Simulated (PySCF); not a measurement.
# [La(C4H4)]+ at several levels of theory

Computed with PySCF 2.14.0 (density fitting, no spin-orbit coupling) at the geometry relaxed with PBE0:

```xyz
9
[La(C4H4)]+ (singlet)
La    0.0000    0.0000   -0.5726
C     1.0236    0.0000    1.7388
C     0.0000    1.0236    1.7388
C    -1.0236    0.0000    1.7388
C     0.0000   -1.0236    1.7388
H     2.1063    0.0000    1.8834
H     0.0000    2.1063    1.8834
H    -2.1063    0.0000    1.8834
H     0.0000   -2.1063    1.8834
```

| level | basis | state | HOMO (eV) | gap (eV) | charge on La1 (e) | population of f-type functions on La1 (core shells left out) | dipole about the centre of mass (D) | largest force component (eV/Å) |
| --- | --- | --- | --- | --- | --- | --- | --- | --- |
| PBE0 | La def2-SVP with ECP46, C def2-SVP, H def2-SVP | singlet | -9.77 | 3.49 | 1.13 | 0.08 | 5.85 | 0.01 |
| HF | the same | singlet | -11.34 | 7.30 | 1.29 | 0.08 | 6.88 | 0.97 |
| wB97X | the same | singlet | -11.68 | 7.44 | 1.19 | 0.08 | 6.66 | 0.31 |
| BP86 | the same | singlet | -8.99 | 1.81 | 1.07 | 0.07 | 5.37 | 0.52 |
| CAM-B3LYP | the same | singlet | -10.79 | 5.30 | 1.12 | 0.08 | 6.20 | 0.24 |
| PBE0 | La def2-TZVP with ECP46, C def2-TZVP, H def2-TZVP | singlet | -9.72 | 3.47 | 1.26 | 0.06 | 5.81 | 0.35 |

Charges are Mulliken's, which hang on the basis. The relaxation used the grid (50, 194), these runs (75, 302) or, all-electron (x2c bases, spin-free X2C Hamiltonian), (99, 590).

Task: What does PBE0 with La x2c-SVPall, C x2c-SVPall, H x2c-SVPall give here?

Result: state singlet, HOMO (eV) -9.80, gap (eV) 3.53, charge on La1 (e) 1.05, population of f-type functions on La1 (core shells left out) 0.09, dipole about the centre of mass (D) 5.95, largest force component (eV/Å) 0.59. Time: 31 s on 2 threads of Arm Neoverse V1 (shared host), from free ions and atoms.

In the first row's basis the gap widens with exact exchange: 1.8 eV for BP86 (none); 3.5 eV for PBE0 (a fixed share); 5.3 to 7.4 eV for CAM-B3LYP, Hartree–Fock, wB97X (rising or full at long range).
